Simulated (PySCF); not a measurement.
PySCF input for CuF, SMILES [Cu][F] (connectivity only; charge and spin as stated), charge +1, multiplicity 2, M06-2X/def2-TZVPD. Geometry optimised at PBE0-D3(BJ)/def2-TZVPD. The multiplicity is an assumed one; other spin states were not compared.

```python
import numpy as np
from pyscf import gto, scf, dft, lo
from pyscf.data import radii
from pyscf.prop.polarizability import uks as pol

mol = gto.M(
    atom='''
    Cu    0.00000000    0.00000000   -0.39972348
    F     0.00000000    0.00000000    1.28799789
    ''',
    basis='def2-TZVPD',
    charge=1,
    spin=1,
    max_memory=1600,
    verbose=4,
)
mf = dft.UKS(mol, xc='m06-2x').density_fit(auxbasis='def2-universal-jkfit')
mf.grids.level = 4
mf.conv_tol = 1e-10
mf.max_cycle = 100
mf.kernel()
fine, coarse = mf.grids, dft.Grids(mol).set(level=1).build(with_non0tab=True)
for _ in range(3):  # follow internal instabilities
    mf.grids = coarse
    mo, _, stable, _ = mf.stability(return_status=True, nroots=4)
    mf.grids = fine
    if stable:
        break
    mf.kernel(mf.make_rdm1(mo, mf.mo_occ))
mf.analyze()

# [left out here: the lines that compute and print the populations, bond orders and multipoles]
```

Log of the run:

```
PySCF version 2.14.0

[INPUT] verbose = 4
[INPUT] num. atoms = 2
[INPUT] num. electrons = 37
[INPUT] charge = 1
[INPUT] spin (= nelec alpha-beta = 2S) = 1
[INPUT] symmetry False subgroup None
[INPUT] Mole.unit = angstrom
[INPUT] Symbol           X                Y                Z      unit          X                Y                Z       unit  Magmom
[INPUT]  1 Cu     0.000000000000   0.000000000000  -0.399723480000 AA    0.000000000000   0.000000000000  -0.755367902758 Bohr   0.0
[INPUT]  2 F      0.000000000000   0.000000000000   1.287997890000 AA    0.000000000000   0.000000000000   2.433963261118 Bohr   0.0

nuclear repulsion = 81.8353399472094
number of shells = 30
number of NR pGTOs = 150
number of NR cGTOs = 88
basis = def2-TZVPD
ecp = {}


[settings echo left out]
init E= -1739.86094858185
  alpha nocc = 19  HOMO = -0.197533418087244  LUMO = -0.0963856623158179
  beta  nocc = 18  HOMO = -0.208015948437928  LUMO = -0.197533418087242

WARN: HOMO -0.197533418087244 >= LUMO -0.197533418087242

cycle= 1 E= -1739.06011809737  delta_E= 0.801  |g|= 2.14  |ddm|= 1.03
  alpha nocc = 19  HOMO = -0.553534890092376  LUMO = -0.51732424248962

WARN: beta  nocc = 18  HOMO -0.550853985812411 >= LUMO -0.550853985812371


WARN: HOMO -0.550853985812411 >= LUMO -0.550853985812371

cycle= 2 E= -1736.01078586603  delta_E= 3.05  |g|= 4.33  |ddm|= 2.03
  alpha nocc = 19  HOMO = -0.889705152871763  LUMO = -0.405748223393644
  beta  nocc = 18  HOMO = -0.822450369357277  LUMO = -0.636180821763787
  HOMO = -0.822450369357  LUMO = -0.636180821764  gap/eV = 5.06865
cycle= 3 E= -1739.83149395312  delta_E= -3.82  |g|= 0.609  |ddm|= 1.75
  alpha nocc = 19  HOMO = -0.644814490481757  LUMO = -0.382553334414183
  beta  nocc = 18  HOMO = -0.602165614732736  LUMO = -0.470905787526725
  HOMO = -0.602165614733  LUMO = -0.470905787527  gap/eV = 3.57176
cycle= 4 E= -1739.91416642746  delta_E= -0.0827  |g|= 0.316  |ddm|= 0.408
  alpha nocc = 19  HOMO = -0.70369641868506  LUMO = -0.369391193479466
[...]
MO #46  energy= 0.78158251166365   | 0.779444019280311  occ= 0 | 0
MO #47  energy= 0.782344562587811  | 0.779444177561246  occ= 0 | 0
MO #48  energy= 0.78234463596187   | 0.813693489668257  occ= 0 | 0
MO #49  energy= 0.852671839936711  | 0.856579075177749  occ= 0 | 0
MO #50  energy= 0.990156444744933  | 0.979546737895525  occ= 0 | 0
MO #51  energy= 1.73177019934159   | 1.75462077211792   occ= 0 | 0
MO #52  energy= 1.83529688079909   | 1.83855413331831   occ= 0 | 0
MO #53  energy= 1.83529734094777   | 1.83855457910599   occ= 0 | 0
MO #54  energy= 2.10276000050149   | 2.10479193606903   occ= 0 | 0
MO #55  energy= 2.10283592055652   | 2.10486130048599   occ= 0 | 0
MO #56  energy= 2.14422431662385   | 2.14918500582921   occ= 0 | 0
MO #57  energy= 2.14422439394718   | 2.14918507853248   occ= 0 | 0
MO #58  energy= 2.30605642102496   | 2.32791215639731   occ= 0 | 0
MO #59  energy= 2.92359087881351   | 2.94785760757687   occ= 0 | 0
MO #60  energy= 3.14298037914521   | 3.19169602867199   occ= 0 | 0
MO #61  energy= 3.18612455561402   | 3.19169606347615   occ= 0 | 0
MO #62  energy= 3.18612457579267   | 3.19375594368865   occ= 0 | 0
MO #63  energy= 3.35123860575772   | 3.36339587687846   occ= 0 | 0
MO #64  energy= 3.35124658306518   | 3.36354876520906   occ= 0 | 0
MO #65  energy= 3.41541779876641   | 3.42482884788836   occ= 0 | 0
MO #66  energy= 3.41541809779396   | 3.42482929005181   occ= 0 | 0
MO #67  energy= 3.69555201813238   | 3.73201405659862   occ= 0 | 0
MO #68  energy= 4.0069195380282    | 4.04760373780719   occ= 0 | 0
MO #69  energy= 5.40252441641587   | 5.42853030182036   occ= 0 | 0
MO #70  energy= 5.40252486358098   | 5.42859260196261   occ= 0 | 0
MO #71  energy= 5.41428051708      | 5.43949412166745   occ= 0 | 0
MO #72  energy= 5.41428251859263   | 5.43949412515492   occ= 0 | 0
MO #73  energy= 5.4223079581149    | 5.45203256867822   occ= 0 | 0
MO #74  energy= 5.42230795827695   | 5.45203267767775   occ= 0 | 0
MO #75  energy= 5.5086297541471    | 5.58029446937726   occ= 0 | 0
MO #76  energy= 6.69859283716356   | 6.70407491128442   occ= 0 | 0
MO #77  energy= 6.69863807530326   | 6.70413052228134   occ= 0 | 0
MO #78  energy= 6.71710770361023   | 6.7211001291393    occ= 0 | 0
MO #79  energy= 6.71710771993179   | 6.72110014486611   occ= 0 | 0
MO #80  energy= 6.72435811325985   | 6.72629475711617   occ= 0 | 0
MO #81  energy= 6.72435811328731   | 6.72629475722941   occ= 0 | 0
MO #82  energy= 6.82284877414254   | 6.82629867053743   occ= 0 | 0
MO #83  energy= 8.25960359124183   | 8.26424557177213   occ= 0 | 0
MO #84  energy= 8.25961467449845   | 8.26426337666949   occ= 0 | 0
MO #85  energy= 8.27211168648692   | 8.30004386084381   occ= 0 | 0
MO #86  energy= 8.27211169928552   | 8.30004386343333   occ= 0 | 0
MO #87  energy= 8.49005762144969   | 8.51693759422707   occ= 0 | 0
MO #88  energy= 56.9137189604282   | 56.9120739434833   occ= 0 | 0

To work with the spin densities directly, `use mulliken_meta_spin()` only printing them here.

 ** Mulliken spin pop alpha/beta on meta-lowdin orthogonal AOs **
 ** Mulliken Spin Density (per AO)  **
spin_pop of  0 Cu 1s        0.00000
spin_pop of  0 Cu 2s       -0.00001
spin_pop of  0 Cu 3s       -0.00000
spin_pop of  0 Cu 4s        0.04221
spin_pop of  0 Cu 5s        0.00195
spin_pop of  0 Cu 6s       -0.00001
spin_pop of  0 Cu 2px      -0.00000
spin_pop of  0 Cu 2py      -0.00000
spin_pop of  0 Cu 2pz      -0.00001
spin_pop of  0 Cu 3px       0.00001
spin_pop of  0 Cu 3py       0.00001
spin_pop of  0 Cu 3pz       0.00014
spin_pop of  0 Cu 4px      -0.00006
spin_pop of  0 Cu 4py      -0.00006
spin_pop of  0 Cu 4pz       0.00218
spin_pop of  0 Cu 5px       0.00002
spin_pop of  0 Cu 5py       0.00002
spin_pop of  0 Cu 5pz      -0.00001
spin_pop of  0 Cu 6px       0.00007
spin_pop of  0 Cu 6py       0.00007
spin_pop of  0 Cu 6pz       0.00000
spin_pop of  0 Cu 3dxy     -0.00039
spin_pop of  0 Cu 3dyz     -0.00069
spin_pop of  0 Cu 3dz^2     0.71941
spin_pop of  0 Cu 3dxz     -0.00069
spin_pop of  0 Cu 3dx2-y2   -0.00037
spin_pop of  0 Cu 4dxy      0.00032
spin_pop of  0 Cu 4dyz      0.00087
spin_pop of  0 Cu 4dz^2     0.00138
spin_pop of  0 Cu 4dxz      0.00087
spin_pop of  0 Cu 4dx2-y2    0.00030
spin_pop of  0 Cu 5dxy      0.00004
spin_pop of  0 Cu 5dyz      0.00005
spin_pop of  0 Cu 5dz^2     0.00010
spin_pop of  0 Cu 5dxz      0.00005
spin_pop of  0 Cu 5dx2-y2    0.00004
spin_pop of  0 Cu 6dxy      0.00002
spin_pop of  0 Cu 6dyz     -0.00001
spin_pop of  0 Cu 6dz^2     0.00028
spin_pop of  0 Cu 6dxz     -0.00001
spin_pop of  0 Cu 6dx2-y2    0.00002
spin_pop of  0 Cu 4f-3     -0.00000
spin_pop of  0 Cu 4f-2     -0.00000
spin_pop of  0 Cu 4f-1     -0.00001
spin_pop of  0 Cu 4f+0      0.00003
spin_pop of  0 Cu 4f+1     -0.00001
spin_pop of  0 Cu 4f+2     -0.00000
spin_pop of  0 Cu 4f+3     -0.00000
spin_pop of  1 F 1s       -0.00000
spin_pop of  1 F 2s        0.00100
spin_pop of  1 F 3s        0.00155
spin_pop of  1 F 4s        0.00004
spin_pop of  1 F 5s        0.00025
spin_pop of  1 F 6s        0.00022
spin_pop of  1 F 2px      -0.00010
spin_pop of  1 F 2py      -0.00010
spin_pop of  1 F 2pz       0.22641
spin_pop of  1 F 3px      -0.00029
spin_pop of  1 F 3py      -0.00029
spin_pop of  1 F 3pz       0.00110
spin_pop of  1 F 4px      -0.00001
spin_pop of  1 F 4py      -0.00001
spin_pop of  1 F 4pz       0.00079
spin_pop of  1 F 5px       0.00002
spin_pop of  1 F 5py       0.00002
spin_pop of  1 F 5pz       0.00075
spin_pop of  1 F 3dxy      0.00000
spin_pop of  1 F 3dyz      0.00003
spin_pop of  1 F 3dz^2    -0.00027
spin_pop of  1 F 3dxz      0.00003
spin_pop of  1 F 3dx2-y2    0.00000
spin_pop of  1 F 4dxy      0.00000
spin_pop of  1 F 4dyz      0.00006
spin_pop of  1 F 4dz^2     0.00028
spin_pop of  1 F 4dxz      0.00006
spin_pop of  1 F 4dx2-y2    0.00000
spin_pop of  1 F 5dxy      0.00000
spin_pop of  1 F 5dyz      0.00006
spin_pop of  1 F 5dz^2     0.00023
spin_pop of  1 F 5dxz      0.00006
spin_pop of  1 F 5dx2-y2    0.00000
spin_pop of  1 F 4f-3     -0.00000
spin_pop of  1 F 4f-2     -0.00000
spin_pop of  1 F 4f-1      0.00000
spin_pop of  1 F 4f+0     -0.00001
spin_pop of  1 F 4f+1      0.00000
spin_pop of  1 F 4f+2     -0.00000
spin_pop of  1 F 4f+3     -0.00000
 ** Mulliken Spin Density (per atom)  **
spin density of  0 Cu =      0.76808
spin density of  1 F =      0.23192
 ** Mulliken pop alpha/beta on meta-lowdin orthogonal AOs **
 ** Mulliken pop       alpha | beta **
pop of  0 Cu 1s        0.99999 | 0.99999
pop of  0 Cu 2s        0.99987 | 0.99988
pop of  0 Cu 3s        0.99955 | 0.99955
pop of  0 Cu 4s        0.09051 | 0.04830
pop of  0 Cu 5s        0.00421 | 0.00225
pop of  0 Cu 6s        0.00052 | 0.00052
pop of  0 Cu 2px       0.99999 | 0.99999
pop of  0 Cu 2py       0.99999 | 0.99999
pop of  0 Cu 2pz       0.99999 | 0.99999
pop of  0 Cu 3px       0.99997 | 0.99996
pop of  0 Cu 3py       0.99997 | 0.99996
pop of  0 Cu 3pz       0.99993 | 0.99979
pop of  0 Cu 4px       0.00405 | 0.00411
pop of  0 Cu 4py       0.00405 | 0.00411
pop of  0 Cu 4pz       0.00323 | 0.00105
pop of  0 Cu 5px       0.00007 | 0.00006
pop of  0 Cu 5py       0.00007 | 0.00006
pop of  0 Cu 5pz       0.00039 | 0.00040
pop of  0 Cu 6px       0.00052 | 0.00045
pop of  0 Cu 6py       0.00052 | 0.00045
pop of  0 Cu 6pz       0.00001 | 0.00000
pop of  0 Cu 3dxy      0.99839 | 0.99877
pop of  0 Cu 3dyz      0.99620 | 0.99689
pop of  0 Cu 3dz^2     0.98483 | 0.26541
pop of  0 Cu 3dxz      0.99620 | 0.99689
pop of  0 Cu 3dx2-y2    0.99839 | 0.99876
pop of  0 Cu 4dxy      0.00099 | 0.00068
pop of  0 Cu 4dyz      0.00217 | 0.00130
pop of  0 Cu 4dz^2     0.00157 | 0.00019
pop of  0 Cu 4dxz      0.00217 | 0.00130
pop of  0 Cu 4dx2-y2    0.00099 | 0.00069
pop of  0 Cu 5dxy      0.00023 | 0.00020
pop of  0 Cu 5dyz      0.00027 | 0.00022
pop of  0 Cu 5dz^2     0.00032 | 0.00022
pop of  0 Cu 5dxz      0.00027 | 0.00022
pop of  0 Cu 5dx2-y2    0.00023 | 0.00020
pop of  0 Cu 6dxy      0.00029 | 0.00027
pop of  0 Cu 6dyz      0.00040 | 0.00041
pop of  0 Cu 6dz^2     0.00032 | 0.00004
pop of  0 Cu 6dxz      0.00040 | 0.00041
pop of  0 Cu 6dx2-y2    0.00029 | 0.00027
pop of  0 Cu 4f-3      0.00000 | 0.00000
pop of  0 Cu 4f-2      0.00001 | 0.00001
pop of  0 Cu 4f-1      0.00002 | 0.00003
pop of  0 Cu 4f+0      0.00005 | 0.00002
pop of  0 Cu 4f+1      0.00002 | 0.00003
pop of  0 Cu 4f+2      0.00001 | 0.00001
pop of  0 Cu 4f+3      0.00000 | 0.00000
pop of  1 F 1s        0.99999 | 0.99999
pop of  1 F 2s        0.97380 | 0.97280
pop of  1 F 3s        0.00206 | 0.00051
pop of  1 F 4s        0.00005 | 0.00000
pop of  1 F 5s        0.00031 | 0.00007
pop of  1 F 6s        0.00028 | 0.00007
pop of  1 F 2px       0.99028 | 0.99038
pop of  1 F 2py       0.99028 | 0.99038
pop of  1 F 2pz       0.92946 | 0.70305
pop of  1 F 3px       0.00223 | 0.00252
pop of  1 F 3py       0.00223 | 0.00252
pop of  1 F 3pz       0.00165 | 0.00055
pop of  1 F 4px       0.00008 | 0.00009
pop of  1 F 4py       0.00008 | 0.00009
pop of  1 F 4pz       0.00161 | 0.00082
pop of  1 F 5px       0.00028 | 0.00026
pop of  1 F 5py       0.00028 | 0.00026
pop of  1 F 5pz       0.00108 | 0.00033
pop of  1 F 3dxy      0.00000 | 0.00000
pop of  1 F 3dyz      0.00139 | 0.00136
pop of  1 F 3dz^2     0.00248 | 0.00275
pop of  1 F 3dxz      0.00139 | 0.00136
pop of  1 F 3dx2-y2    0.00000 | 0.00000
pop of  1 F 4dxy      0.00003 | 0.00003
pop of  1 F 4dyz      0.00118 | 0.00111
pop of  1 F 4dz^2     0.00136 | 0.00108
pop of  1 F 4dxz      0.00118 | 0.00111
pop of  1 F 4dx2-y2    0.00003 | 0.00003
pop of  1 F 5dxy      0.00006 | 0.00005
pop of  1 F 5dyz      0.00089 | 0.00084
pop of  1 F 5dz^2     0.00053 | 0.00030
pop of  1 F 5dxz      0.00089 | 0.00084
pop of  1 F 5dx2-y2    0.00006 | 0.00005
pop of  1 F 4f-3      0.00000 | 0.00000
pop of  1 F 4f-2      0.00000 | 0.00000
pop of  1 F 4f-1      0.00002 | 0.00002
pop of  1 F 4f+0      0.00003 | 0.00004
pop of  1 F 4f+1      0.00002 | 0.00002
pop of  1 F 4f+2      0.00000 | 0.00000
pop of  1 F 4f+3      0.00000 | 0.00000
In total            19.00000 | 18.00000
 [note: PySCF takes these on meta-Lowdin orbitals]
 ** Mulliken atomic charges   ( Nelec_alpha | Nelec_beta ) **
charge of  0Cu =      1.58325  (    14.09242     13.32433 )
charge of  1F =     -0.58325  (     4.90758      4.67567 )

WARN: System has nonzero charge 1; the dipole moment is origin-dependent.
Location of origin: [0. 0. 0.]

Dipole moment(X, Y, Z, Debye): -0.00000,  0.00000, -5.64178
Mulliken charges [ 1.5944 -0.5944] spin [0.7364 0.2636]
lowdin charges [ 1.3693 -0.3693] spin [0.7696 0.2304]
meta_lowdin charges [ 1.5833 -0.5833] spin [0.7681 0.2319]
bond order Cu1-F2: Mayer 0.623, Wiberg (Lowdin) 1.438
dipole / D [-0.      0.     -5.6418] traceless quadrupole (Buckingham) / D A [[ 0.0566  0.     -0.    ]
 [ 0.      0.0566 -0.    ]
 [-0.     -0.     -0.1132]]
ESP charges [ 1.4649 -0.4649]
Isotropic polarizability 14.2788963631
Polarizability anisotropy 14.998811774
```

Self-consistency was reached.
